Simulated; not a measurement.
Valence configurations of the nobelium ion No+ (all share [Rn]). Calculated with a radial shooting solver on a logarithmic mesh with Libxc functionals: scalar-relativistic Kohn-Sham, r2SCAN, spin-unpolarised, spherical densities, finite nucleus; meta-GGA in the generalised Kohn-Sham scheme; Fermi nuclear charge, rms radius 5.9 fm (estimated from 0.836 A^(1/3) + 0.57 fm). Energies are relative to 5f14 7s1; eigenvalues in eV.

| valence | E (eV) | e(5f) | e(6d) | e(7p) | e(7s) |
|---|---|---|---|---|---|
| 5f14 7s1 | 0.000 | -13.008 | - | - | -9.570 |
| 5f13.5 7s1.5 | 2.297 | -16.181 | - | - | -10.518 |
| 5f14 6d1 | 3.721 | -12.201 | -5.310 | - | - |
| 5f14 7p1 | 4.502 | -14.911 | - | -5.982 | - |
| 5f13 7s2 | 5.758 | -19.468 | - | - | -11.389 |
| 5f13 6d1 7s1 | 9.137 | -18.163 | -7.271 | - | -10.585 |
| 5f13 6d2 | 12.429 | -17.039 | -6.611 | - | - |
| 5f12.5 6d1.5 7s1 | 15.073 | -20.687 | -7.954 | - | -11.007 |
| 5f12 6d2 7s1 | 21.935 | -23.199 | -8.607 | - | -11.385 |
| 5f12 7s1 7p2 | 29.451 | -29.916 | - | -8.235 | -14.669 |

NIST lists [Rn] 5f14 7s1 as the ground configuration; this level of theory agrees among the configurations tried. The energies are those of spherical spin-averaged densities, not of single terms.

Time and hardware: 10 timed runs behind this took 0.15 to 0.17 s of wall time each (median 0.17 s), on one thread (processor not recorded).
